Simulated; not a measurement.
Valence configurations of Cn I (all share [Rn]). Method: Dirac Kohn-Sham, PBE, spin-unpolarised, spherical densities, point nucleus; open shells are shared between the two j in proportion to 2j + 1; computed with a radial shooting solver on a logarithmic mesh with Libxc functionals. Energies are relative to 5f14 6d10 7s2; eigenvalues in eV.

valence                E (eV)  e(5f5/2)  e(5f7/2)  e(6d3/2)  e(6d5/2)  e(7p1/2)
5f14 6d10 7s2           0.000   -74.884   -68.579   -10.075    -6.911         -
5f14 6d9.5 7s2 7p0.5    3.688   -77.137   -70.830   -11.923    -8.661    -3.699
5f14 6d10 7s1.5 7p0.5   4.188   -76.241   -69.935   -11.364    -8.160    -3.544
5f14 6d9 7s2 7p1        7.905   -79.279   -72.970   -13.625   -10.266    -4.562
5f14 6d10 7s1 7p1       8.576   -77.442   -71.136   -12.486    -9.243    -4.242
5f14 6d8 7s2 7p2       17.869   -83.440   -77.127   -16.821   -13.271    -6.117
5f14 6d10 7p2          17.870   -79.605   -73.299   -14.468   -11.150    -5.444
5f13.5 6d10 7s2 7p0.5  36.154   -80.391   -74.007   -12.477    -9.087    -3.711
5f13 6d10 7s2 7p1      74.704   -85.874   -79.412   -14.811   -11.196    -4.615
5f13 6d8 7s2 7p3       98.849   -94.368   -87.893   -21.285   -17.291    -7.683

A standard periodic table (an extrapolation for this element) lists [Rn] 5f14 6d10 7s2 as the ground configuration; this level of theory agrees among the configurations tried. The energies are those of spherical spin-averaged densities, not of single terms.

Time and hardware: 10 timed runs behind this needed 0.26 to 0.51 s of wall time each (median 0.29 s), on one thread (processor not recorded).
